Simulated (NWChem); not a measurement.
```json
[
 {"": "A", "SMILES": "[SH][Sr][Cl]", "formula": "SrHSCl", "geometry optimised at": "PBE0/def2-SVP"},
 {"": "B", "SMILES": "S[SiH2]S", "formula": "SiH4S2", "geometry optimised at": "PBE0/def2-SVP"},
 {"": "C", "SMILES": "[SH][ZrH2][SH]", "formula": "ZrH4S2", "geometry optimised at": "PBE0/def2-SVP"},
 {"": "D", "SMILES": "[SH][Be][Cl]", "formula": "BeHSCl", "geometry optimised at": "PBE0/def2-SVP"}
]
```

Question: Rank by vertical ionisation energy (ΔSCF), lowest first, as NWChem gives it at PBE/def2-SVP; def2 core potentials past Kr. Flexible species stand in one conformer each, which need not be the lowest.

Answer: A (8.37 eV), B (9.13 eV), C (9.48 eV), D (10.08 eV)
